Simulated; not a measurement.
Abstraction of H: C2H6OS + C3H5Te → C2H5OS + C3H6Te

Species: C2H6OS (dimethyl sulfoxide) `CS(C)=O`, singlet; C3H5Te `C=CC[Te]`, doublet; C2H5OS `[CH2]S(C)=O`, doublet; C3H6Te `C=CC[TeH]`, singlet. A radical takes H: the energy is the difference in strength between the C–H bond broken and the Te–H bond made.

Shapes, held fixed at every level: PBE0-D4/def2-TZVP. Flexible molecules stand in one conformer, not always the lowest. Programs: an electronic-structure code. The zero-point and thermal change to 298 K, harmonic and unscaled (PBE0-D4/def2-TZVP), is -16.2 kJ/mol.

```tsv
level	kind	ΔH(298 K) (kJ/mol)	less CCSD(T)/def2-TZVPP	core time (sum over the molecules)
HF/def2-SVP	Hartree–Fock	+142.5	+9.8	–
PBE0-D4/def2-TZVPP	global hybrid	+126.8	-5.9	62 s
r2SCAN0-D4/def2-TZVPP	global hybrid	+124.7	-8.0	91 s
wB97M-V/def2-TZVPP	range-separated hybrid	+140.0	+7.3	3.4 min
B2PLYP/def2-TZVPP	double hybrid	+131.9	-0.8	93 s
CCSD(T)/def2-SVP	coupled cluster or CI	+147.2	+14.5	1.9 min
CCSD/def2-SVP	coupled cluster or CI	+148.2	+15.5	–
CCSD(T)/def2-TZVPP	coupled cluster or CI	+132.7	0.0	46 min
```

The highest level, CCSD(T)/def2-TZVPP, gives ΔH(298 K) = +132.7 kJ/mol; the levels span +124.7 to +148.2. The column of differences is taken from that level and isn't an error. No measured value is set beside it here. Open shells run unrestricted unless RO is named. For atoms past krypton def2 sets carry core potentials with scalar relativity. Correlated rows may include outer-core shells of Te, which these sets cover unevenly. Core time is wall time times threads, on shared x86 and Arm servers, and rough.

Time and hardware: 28 timed runs behind this (inputs of 9 to 10 atoms) took 1.8 s to 7.6 min of wall time each (median 8.8 s), on 4 threads of Arm Neoverse V1 or Arm Neoverse V2 (where recorded). Among them: PBE0-D4/def2-TZVPP single point (4 runs), 1.8 to 9.5 s each; CCSD(T)/def2-TZVPP single point (4 runs), 55 s to 7.6 min each. Each time covers all that its run computed. Some hosts were shared, and the program was a development build.
